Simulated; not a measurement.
C2H3O3, charge -1, singlet, geometry from GFN2-xTB (a state made from the parent by changing its charge) (a gas-phase anion, which may not be bound at this level); PBE0/6-31G.

Here is a job for the program.
Input:
```yaml
crystal:
  periodic: [false, false, false]
  atoms:
    - {symbol: C, position_ang: [-1.76589659, -0.11200047, -0.02743657]}
    - {symbol: O, position_ang: [-0.53735807, -0.74233537, -0.16976307]}
    - {symbol: C, position_ang: [0.66761693, 0.10054869, 0.02363803]}
    - {symbol: O, position_ang: [1.68793855, -0.54610880, -0.12263381]}
    - {symbol: O, position_ang: [0.45977678, 1.27447752, 0.29095665]}
    - {symbol: H, position_ang: [-1.60536946, 0.94715191, 0.21412266]}
    - {symbol: H, position_ang: [-2.34484808, -0.58188131, 0.78119396]}
    - {symbol: H, position_ang: [-2.34296257, -0.18482680, -0.96100357]}
basis:
  gaussian:
    orbitals: 6-31G
hamiltonian:
  xc: pbe0
total_charge: -1
scf: {lower_state_search: full}
```

It wrote (shortened):

```
Functional definition: PBE0
577 factors; integrals over basis functions are off by at most 1.9e-4 eV
mean field evaluation 1: about -8249.1234 eV, gradient 4.4e1 eV
mean field evaluation 2: about -8249.3110 eV, gradient 4.4e1 eV
mean field evaluation 4: about -8252.9967 eV, gradient 7.8e0 eV
mean field evaluation 8: about -8253.1152 eV, gradient 1.0e0 eV
mean field evaluation 16: about -8253.1173 eV, gradient 2.9e-5 eV
mean field -8253.11729503 eV, -303.2964664284 hartree, gradient 2.9e-5 eV, S^2 0.000000; 0 other end points of the search recorded, 0 dependent functions left out
reference -8253.11730772 eV, -303.2964668949 hartree; 20, 20 occupied and 31, 31 virtual orbitals, 577 factors
Total energy: -8253.11730772 eV, -303.2964668949 hartree
```
